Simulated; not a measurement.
A set of 12 reactions (substitution), with CCSD(T)/CBS values in kJ/mol:

```json
{"reaction": "`O=CCCl` + HBr → `O=CCBr` + HCl", "ΔE": "-11.5"}
{"reaction": "`[CH3][Ti-]1([OH])([F])[O]C=CC=[O+]1` + `[CH3][Al]([OH])[OH]` → `[CH3][Al-]1([OH])[O]C=CC=[O+]1` + `[CH3][Ti]([OH])([OH])[F]`", "ΔE": "-66.6"}
{"reaction": "`SC[SiH]1CN1` + `[NH2][AlH2]` → `[AlH2][NH]CS` + `C1N[SiH2]1`", "ΔE": "77.7"}
{"reaction": "`OC[SiH2][TeH]` + `[AsH3]` → `OC[AsH2]` + `[SiH3][TeH]`", "ΔE": "20.2"}
{"reaction": "`N=CNBCl` + `NCS` → `N=CNCS` + `NBCl`", "ΔE": "-65.0"}
{"reaction": "`CB[SiH2]C` + `CO[Si]O` → `CO[Si]OC` + `B[SiH2]C`", "ΔE": "120.2"}
{"reaction": "`B[O][GeH2][CH3]` + `C[NH][InH2]` → `C[N](C)[InH2]` + `B[O][GeH3]`", "ΔE": "65.0"}
{"reaction": "`CO[SiH](S)Cl` + `NCF` → `CNCF` + `O[SiH](S)Cl`", "ΔE": "-27.8"}
{"reaction": "`CS[SiH](F)[SiH3]` + `[OH][Cd][OH]` → `C[O][Cd][OH]` + `F[SiH]([SiH3])S`", "ΔE": "55.5"}
{"reaction": "`CB(C)[SiH3]` + `C[Si]O` → `CO[Si]C` + `CB[SiH3]`", "ΔE": "106.3"}
{"reaction": "`OC(=S)[O][GeH3]` + H₂Te → `OC(=S)[TeH]` + `[OH][GeH3]`", "ΔE": "40.2"}
{"reaction": "`C[N](C)[GeH3]` + `CBCO` → `CBCOC` + `C[NH][GeH3]`", "ΔE": "9.2"}
```

Gas-phase electronic energies from the program, PBE0-D4/def2-TZVP geometries. CCSD(T)/CBS adds triple-zeta CCSD(T) − MP2 to the extrapolated MP2 energy (def2 sets, frozen cores). This one scheme is used for every species. DFT in def2-TZVPP. B3LYP here is the variant with VWN-RPA as its local correlation; programs differ in this. Elements past krypton have def2 core potentials. For As, Br, Cd, Ge, In, Te, Ti outer-core shells are correlated without core-valence functions, which leaves a few kJ/mol of doubt a bond. Scalar relativity is left out up to krypton. Each species was taken in one conformer, which may not be the lowest.

(1) Give the mean, mean absolute and largest difference (level minus CCSD(T)/CBS, kJ/mol) for: PBE-D4, r2SCAN-D4, PBE0-D4, B3LYP-D4, PBE, r2SCAN, B3LYP, HF/def2-TZVPP, CCSD/def2-TZVPP, CCSD(T)/def2-TZVPP, MP2/def2-QZVPP, SCS-MP2/def2-QZVPP, MP2/CBS(def2), CCSD/CBS(def2). (Best estimate.)

The largest T1 diagnostic in the set is 0.023, for `[CH3][Ti-]1([OH])([F])[O]C=CC=[O+]1` (customary mark 0.02).

CCSD(T)/CBS is a level of theory with its own doubt, and the functionals carry their triple-zeta basis error, so these figures describe this set and don't rank the functionals.

Answers

(1) The calculation gave: 
```json
{"level": "PBE-D4", "mean": "-2.0", "mean absolute": "2.9", "largest": "-6.4"}
{"level": "r2SCAN-D4", "mean": "-0.9", "mean absolute": "3.8", "largest": "9.9"}
{"level": "PBE0-D4", "mean": "-0.6", "mean absolute": "3.8", "largest": "13.2"}
{"level": "B3LYP-D4", "mean": "-3.1", "mean absolute": "5.8", "largest": "9.6"}
{"level": "PBE", "mean": "-2.5", "mean absolute": "3.5", "largest": "-8.0"}
{"level": "r2SCAN", "mean": "-1.2", "mean absolute": "3.8", "largest": "9.5"}
{"level": "B3LYP", "mean": "-3.7", "mean absolute": "6.5", "largest": "-11.9"}
{"level": "HF/def2-TZVPP", "mean": "-3.0", "mean absolute": "13.3", "largest": "45.5"}
{"level": "CCSD/def2-TZVPP", "mean": "-0.8", "mean absolute": "4.2", "largest": "16.2"}
{"level": "CCSD(T)/def2-TZVPP", "mean": "-1.0", "mean absolute": "3.0", "largest": "9.7"}
{"level": "MP2/def2-QZVPP", "mean": "0.0", "mean absolute": "3.6", "largest": "-8.3"}
{"level": "SCS-MP2/def2-QZVPP", "mean": "-1.9", "mean absolute": "2.0", "largest": "-4.2"}
{"level": "MP2/CBS(def2)", "mean": "0.5", "mean absolute": "4.6", "largest": "-11.8"}
{"level": "CCSD/CBS(def2)", "mean": "0.1", "mean absolute": "1.6", "largest": "6.5"}
```

Wall-clock times of runs on species here (2 to 16 atoms): PBE-D4/def2-TZVPP single point (48 runs), 0.25 to 14 s each on 2 to 4 threads, plus one NVIDIA H100 GPU for 2 of the runs; B3LYP-D4/def2-TZVPP single point (48 runs), 0.25 to 16 s each on 2 to 4 threads, plus one NVIDIA H100 GPU for 2 of the runs; r2SCAN-D4/def2-TZVPP single point (48 runs), 0.6 to 16 s each on 2 to 4 threads, plus one NVIDIA H100 GPU for 2 of the runs; MP2/def2-QZVPP single point (40 runs), 1.9 to 42 s each on 2 to 4 threads, plus one NVIDIA H100 GPU for 3 of the runs; PBE0-D4/def2-TZVP relaxation (48 runs), 0.65 to 81 s each on 2 to 4 threads, plus one NVIDIA H100 GPU for 3 of the runs; PBE0-D4/def2-TZVP vibrational analysis (40 runs), 1.5 s to 3.4 min each on 2 to 4 threads, plus one NVIDIA H100 GPU for 3 of the runs. They ran on various AMD EPYC, Arm Neoverse and Intel Xeon processors (where recorded). Some hosts and some GPUs were shared with other jobs. The program was a development build.
